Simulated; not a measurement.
Born–Oppenheimer molecular dynamics of ClH$_{5}$OSi$_{2}$ (9 atoms, charge 0, multiplicity 1). It starts from a relaxed structure.

Method: RKS B3LYP-D4/6-31G.

```yaml
ensemble: NVT, Langevin thermostat
time_step: 0.5 fs
steps_asked: 166
set_temperature: 300 K
friction: 0.005 /fs
seed: 332796
```

Frames 2.5 fs apart, positions in Å, forces in eV/Å.

Velocities at 25 fs (Å/ps):

```
Si -0.11 -3.46 -0.01
O -1.85 3.07 1.02
Si -2.86 2.86 -0.21
H -5.43 7.27 35.95
H -0.25 10.74 -0.99
H -1.01 7.84 -16.64
H -8.68 9.07 0.34
Cl 1.05 2.21 -0.37
H -2.72 -12.48 1.97
```

```xyz
9
Properties=species:S:1:pos:R:3:forces:R:3 time_fs=25 energy_less_start_eV=0.145 T=152
Si 0.030 -0.076 -0.164 -0.25 -0.70 -0.16
O -0.589 -0.401 1.344 0.61 -0.18 -0.65
Si -1.454 -0.376 2.770 -0.64 0.44 0.57
H -2.688 -1.194 2.592 0.02 -0.45 0.17
H -0.526 -0.786 3.877 -0.20 -0.09 0.01
H -2.009 1.000 2.995 0.21 0.14 0.15
H 1.487 0.247 -0.036 -0.02 -0.26 -0.19
Cl -0.888 1.737 -0.867 -0.29 0.73 -0.32
H -0.474 -1.137 -1.157 0.56 0.38 0.43
9
Properties=species:S:1:pos:R:3:forces:R:3 time_fs=27.5 energy_less_start_eV=0.131 T=172
Si 0.029 -0.086 -0.164 -0.34 -0.41 -0.14
O -0.592 -0.393 1.345 0.43 -0.36 -0.52
Si -1.463 -0.369 2.771 -0.58 0.69 0.64
H -2.707 -1.187 2.682 0.06 -0.44 0.02
H -0.530 -0.756 3.879 -0.15 -0.10 0.04
H -2.003 1.025 2.963 0.21 0.02 0.15
H 1.472 0.260 -0.033 0.12 -0.28 -0.19
Cl -0.884 1.743 -0.867 -0.25 0.56 -0.31
H -0.466 -1.157 -1.139 0.51 0.32 0.32
9
Properties=species:S:1:pos:R:3:forces:R:3 time_fs=30 energy_less_start_eV=0.096 T=178
Si 0.027 -0.100 -0.163 -0.10 0.29 0.08
O -0.596 -0.386 1.343 0.12 -0.53 -0.08
Si -1.473 -0.362 2.774 -0.60 0.69 0.52
H -2.722 -1.208 2.759 0.28 -0.21 -0.12
H -0.546 -0.731 3.889 -0.05 -0.11 0.05
H -1.981 1.050 2.945 0.13 -0.09 0.13
H 1.465 0.247 -0.040 0.20 -0.24 -0.16
Cl -0.881 1.749 -0.867 -0.18 0.35 -0.28
H -0.421 -1.158 -1.104 0.20 -0.14 -0.15
9
Properties=species:S:1:pos:R:3:forces:R:3 time_fs=32.5 energy_less_start_eV=0.099 T=172
Si 0.026 -0.112 -0.162 0.36 0.93 0.28
O -0.598 -0.384 1.339 -0.19 -0.63 0.38
Si -1.484 -0.355 2.779 -0.56 0.47 0.41
H -2.728 -1.247 2.825 0.50 0.10 -0.25
H -0.566 -0.717 3.902 0.04 -0.10 0.03
H -1.955 1.069 2.937 0.01 -0.14 0.11
H 1.478 0.217 -0.052 0.05 -0.19 -0.12
Cl -0.879 1.756 -0.866 -0.09 0.13 -0.23
H -0.366 -1.168 -1.075 -0.11 -0.58 -0.60
9
Properties=species:S:1:pos:R:3:forces:R:3 time_fs=35 energy_less_start_eV=0.099 T=182
Si 0.027 -0.122 -0.161 0.65 0.92 0.01
O -0.599 -0.383 1.337 -0.46 -0.66 0.73
Si -1.496 -0.350 2.784 -0.12 0.27 0.39
H -2.709 -1.286 2.871 0.45 0.26 -0.35
H -0.575 -0.712 3.919 -0.01 -0.04 -0.10
H -1.928 1.083 2.939 -0.13 -0.13 0.09
H 1.502 0.175 -0.065 -0.21 -0.12 -0.08
Cl -0.878 1.764 -0.867 0.01 -0.10 -0.18
H -0.318 -1.206 -1.076 -0.18 -0.40 -0.49
9
Properties=species:S:1:pos:R:3:forces:R:3 time_fs=37.5 energy_less_start_eV=0.105 T=173
Si 0.028 -0.132 -0.160 0.52 0.31 -0.54
O -0.604 -0.383 1.339 -0.57 -0.64 0.84
Si -1.510 -0.346 2.792 0.54 0.30 0.30
H -2.667 -1.312 2.896 0.07 0.13 -0.38
H -0.582 -0.705 3.929 -0.04 0.02 -0.17
H -1.912 1.091 2.944 -0.25 -0.10 0.08
H 1.514 0.126 -0.082 -0.25 -0.01 -0.02
Cl -0.878 1.771 -0.867 0.10 -0.27 -0.14
H -0.283 -1.266 -1.101 -0.12 0.26 0.04
9
Properties=species:S:1:pos:R:3:forces:R:3 time_fs=40 energy_less_start_eV=0.157 T=164
Si 0.026 -0.140 -0.158 0.16 -0.26 -0.84
O -0.614 -0.384 1.345 -0.48 -0.55 0.63
Si -1.525 -0.340 2.801 1.14 0.43 0.19
H -2.614 -1.337 2.897 -0.40 -0.11 -0.34
H -0.588 -0.688 3.934 -0.02 0.04 -0.14
H -1.909 1.096 2.954 -0.37 -0.05 0.07
H 1.508 0.075 -0.107 -0.07 0.14 0.07
Cl -0.878 1.776 -0.867 0.17 -0.40 -0.09
H -0.255 -1.319 -1.129 -0.13 0.76 0.46
9
Properties=species:S:1:pos:R:3:forces:R:3 time_fs=42.5 energy_less_start_eV=0.179 T=155
Si 0.024 -0.148 -0.157 -0.14 -0.38 -0.76
O -0.625 -0.388 1.351 -0.34 -0.42 0.36
Si -1.537 -0.332 2.809 1.00 0.19 -0.07
H -2.590 -1.380 2.879 -0.36 0.06 -0.28
H -0.598 -0.670 3.924 0.12 0.00 0.08
H -1.934 1.099 2.972 -0.41 -0.05 0.03
H 1.500 0.031 -0.127 0.14 0.25 0.15
Cl -0.877 1.780 -0.867 0.22 -0.50 -0.05
H -0.237 -1.330 -1.142 -0.22 0.82 0.54
9
Properties=species:S:1:pos:R:3:forces:R:3 time_fs=45 energy_less_start_eV=0.162 T=204
Si 0.020 -0.158 -0.159 -0.12 0.11 -0.10
O -0.635 -0.394 1.361 -0.11 -0.26 -0.14
Si -1.548 -0.323 2.814 0.52 -0.32 -0.11
H -2.584 -1.441 2.854 0.02 0.55 -0.19
H -0.593 -0.651 3.914 0.10 0.02 0.17
H -1.990 1.101 2.987 -0.35 -0.16 -0.01
H 1.502 0.002 -0.132 0.07 0.28 0.19
Cl -0.876 1.783 -0.867 0.27 -0.58 -0.01
H -0.227 -1.294 -1.136 -0.40 0.36 0.21
9
Properties=species:S:1:pos:R:3:forces:R:3 time_fs=47.5 energy_less_start_eV=0.183 T=185
Si 0.016 -0.169 -0.163 0.04 1.03 0.96
O -0.645 -0.399 1.371 0.12 -0.14 -0.64
Si -1.559 -0.314 2.819 0.39 -0.73 -0.03
H -2.581 -1.478 2.815 0.22 0.81 -0.05
H -0.574 -0.640 3.916 -0.16 0.13 0.02
H -2.064 1.094 2.987 -0.24 -0.23 -0.01
H 1.506 -0.010 -0.123 -0.07 0.25 0.19
Cl -0.875 1.785 -0.869 0.30 -0.63 0.02
H -0.231 -1.233 -1.125 -0.61 -0.49 -0.46
9
Properties=species:S:1:pos:R:3:forces:R:3 time_fs=50 energy_less_start_eV=0.176 T=197
Si 0.011 -0.177 -0.167 0.05 1.41 1.44
O -0.654 -0.402 1.377 0.25 -0.03 -0.88
Si -1.571 -0.305 2.824 0.58 -0.82 -0.04
H -2.568 -1.472 2.765 0.10 0.64 0.10
H -0.562 -0.625 3.923 -0.39 0.22 -0.13
H -2.148 1.073 2.989 -0.12 -0.18 0.00
H 1.506 -0.006 -0.107 -0.20 0.15 0.12
Cl -0.874 1.785 -0.869 0.31 -0.63 0.03
H -0.275 -1.200 -1.138 -0.59 -0.76 -0.64
9
Properties=species:S:1:pos:R:3:forces:R:3 time_fs=52.5 energy_less_start_eV=0.124 T=256
Si 0.006 -0.182 -0.168 -0.48 0.92 0.98
O -0.660 -0.403 1.379 0.33 0.05 -0.89
Si -1.582 -0.298 2.829 0.82 -0.36 -0.33
H -2.545 -1.431 2.713 -0.33 0.03 0.21
H -0.572 -0.598 3.922 -0.37 0.20 -0.04
H -2.235 1.048 2.986 0.02 -0.12 0.00
H 1.488 0.022 -0.084 -0.08 0.01 0.02
Cl -0.873 1.785 -0.871 0.30 -0.58 0.04
H -0.355 -1.207 -1.183 -0.21 -0.14 0.02
```

Of the whole run (83 fs, mean temperature of the second half 203 K): The mean temperature of the second half is 32 % below the set value. A run of 0.083 ps of so small a system gives no equilibrium averages. Limits of this set-up: no polarisation functions.

Run time: 9 min on 1 thread of Arm Neoverse V1 (shared host), peak memory 0.13 GiB.
